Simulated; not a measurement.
Results at the PBE0-D4/def2-TZVP geometry: zero-point energy (PBE0-D4/def2-TZVP) 93.1 kJ/mol; LUMO energy (PBE/def2-TZVPP) -1.86 eV; size of the dipole moment (ωB97M-V/def2-TZVPP) 1.93 D.

Each molecule was computed in one conformer, which needn't be the lowest.

Task: Which molecule gave them?
A. `[NH2][Al]1[CH]=[C]1S`
B. `[OH][Ga]([OH])[SeH]`
C. `C#[C][GeH2][OH]`
D. `F[SiH]1BCO1`

Result: B. The others give `[NH2][Al]1[CH]=[C]1S`: 146.7, -1.60, 3.50; `F[SiH]1BCO1`: 144.3, -3.62, 2.39; `C#[C][GeH2][OH]`: 126.6, -1.37, 1.33.

Wall-clock times of runs on species here: PBE0-D4/def2-TZVP vibrational analysis (4 runs), 39 s to 3 min each. They ran on 2 threads of various AMD EPYC, Arm Neoverse and Intel Xeon processors, plus one NVIDIA H100 GPU for one of the runs. Shared hosts and GPUs; development build.
